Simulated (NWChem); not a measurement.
System: Al$_{2}$H$_{6}$O$_{4}$; SMILES of its parts [OH][AlH][OH].[OH][AlH][OH]

Here is an NWChem input.

```
start job
memory heap 200 mb stack 900 mb global 1100 mb
geometry units angstroms noautosym nocenter noautoz
  Al     1.373763     0.000745     0.032885
  Al    -1.196662    -0.051170    -0.027076
  H      0.040234     1.161740     0.089950
  O      2.198761    -0.010969     1.533355
  H      1.830413     0.376050     2.341603
  O      2.266744     0.047158    -1.427457
  H      1.952543    -0.353846    -2.251594
  H      0.092283    -1.213058    -0.085278
  O     -1.988371     0.041765     1.499680
  H     -2.694997    -0.579228     1.736757
  O     -1.912146    -0.174561    -1.588880
  H     -2.631496     0.417594    -1.859132
end
basis spherical
  * library sto-3g
end
dft
  xc b3lyp
  iterations 150
end
property
  response 1 0.0773
end
task dft property
```

STO-3G and 3-21G are far too small for this property and stand as cheap habits. The geometry was optimised at PBE-D3(BJ)/def2-SVP.

Field at 589 nm.

### Question
What results follow from this input? (B3LYP/STO-3G.) Quantities: isotropic polarisability (bohr³); anisotropy (bohr³).

### Answer
| Property | Value |
|---|---|
| isotropic polarisability (bohr³) | 36.6 |
| anisotropy (bohr³) | 30.1 |
